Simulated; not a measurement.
Stretching the N5–H6 bond in BH6N (SMILES B.N) (multiplicity 1 held, fragments rigid). Energies count from the point at 1.016 Å.
Geometry at that point (charge 0, multiplicity 1):
```xyz
8

B      0.2411     0.7165     0.5414
H      1.0605     0.2665     1.3068
H      0.6902     1.5428    -0.2170
H     -0.7851     1.0601     1.0786
N     -0.1889    -0.5612    -0.4241
H     -0.5824    -1.3176     0.1283
H      0.6167    -0.9253    -0.9248
H     -0.8834    -0.2803    -1.1103
```

R- and RO- levels are restricted; in cc, def2 and unpolarised 6-31G sets they are followed outwards from rest. Unrestricted levels (U-) break spin symmetry where that is lower. Levels need not reach the same state.

Correlated levels freeze the cores.

The values were computed with an electronic-structure code. Each number belongs to the level named beside it.

### Question
One of these levels gives 5.646 eV for the energy at R = 3.251 Å. Which?
(A) U-HF/cc-pVDZ
(B) R-CCSD/cc-pVDZ
(C) U-SCS-MP2/cc-pVDZ

### Answer
B, R-CCSD/cc-pVDZ. The others give 4.052 (U-HF/cc-pVDZ), 5.141 (U-SCS-MP2/cc-pVDZ). With the bond stretched this far, CCSD on a closed-shell reference ends too high: its 5.646 eV reflects a failure of the method and is not the bond's true energy.

Doubts at one or more of the structures used: a spin-contaminated determinant (U-HF/cc-pVDZ, U-SCS-MP2/cc-pVDZ); other coupled-cluster roots lie near (R-CCSD/cc-pVDZ); a restricted determinant that unrestricted orbitals would lower (R-CCSD/cc-pVDZ).
